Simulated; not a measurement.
Question: Ts12+, 105 electrons, occupied as [Xe] 4f14 5d10 5f14 6s1 6p6 6d6 (not the ground configuration). Calculated with a radial shooting solver on a logarithmic mesh with Libxc functionals: non-relativistic Kohn-Sham, PBE, spin-polarised, spherical densities, point nucleus; open shells are filled with parallel spins first (spin-orbit coupling, left out, can overturn this in heavy ions); relativity is left out, which matters for an element this heavy. Some entries of the table are withheld. Estimate them.

| orbital | occ. | eigenvalue (eV) | <r^2> (bohr^2) |
|---|---|---|---|
| 1s up | 1 | -165673.5 | 0.0002223 |
| 1s down | 1 | -165673.3 | 0.0002223 |
| 2s up | 1 | -30344.97 | 0.003355 |
| 2s down | 1 | -30344.47 | 0.003355 |
| 2p up | 3 | -29590.31 | 0.002449 |
| 2p down | 3 | -29589.90 | 0.002449 |
| 3s up | 1 | -8449.893 | 0.01951 |
| 3s down | 1 | -8449.640 | 0.01951 |
| 3p up | 3 | -8060.938 | 0.01760 |
| 3p down | 3 | -8060.698 | 0.01760 |
| 3d up | 5 | -7333.572 | 0.01304 |
| 3d down | 5 | -7333.242 | 0.01304 |
| 4s up | 1 | -2590.842 | 0.08087 |
| 4s down | 1 | -2590.500 | 0.08086 |
| 4p up | 3 | -2396.582 | 0.07935 |
| 4p down | 3 | -2396.218 | 0.07934 |
| 4d up | 5 | -2030.807 | 0.07465 |
| 4d down | 5 | -2030.386 | 0.07464 |
| 4f up | 7 | -1514.096 | 0.06245 |
| 4f down | 7 | -1513.700 | 0.06244 |
| 5s up | 1 | -810.6611 | 0.2977 |
| 5s down | 1 | -809.9540 | 0.2976 |
| 5p up | 3 | -723.1855 | 0.3101 |
| 5p down | 3 | -722.4573 | 0.3099 |
| 5d up | 5 | -562.8993 | 0.3392 |
| 5d down | 5 | -562.0817 | 0.3385 |
| 5f up | 7 | -353.1454 | (1) |
| 5f down | 7 | -352.0370 | (2) |
| 6s up | 1 | -294.1537 | 1.119 |
| 6s down | 0 | -289.6279 | 1.114 |
| 6p up | 3 | -260.8414 | (3) |
| 6p down | 3 | -256.1569 | (4) |
| 6d up | 5 | -203.2960 | (5) |
| 6d down | 1 | -198.5544 | (6) |

Answer: 
(1) 5f up <r^2> (bohr^2): 0.4099
(2) 5f down <r^2> (bohr^2): 0.4068
(3) 6p up <r^2> (bohr^2): 1.234
(4) 6p down <r^2> (bohr^2): 1.231
(5) 6d up <r^2> (bohr^2): 1.540
(6) 6d down <r^2> (bohr^2): 1.551

Timing: the calculation behind this took 0.21 s of wall time on one thread (processor not recorded).
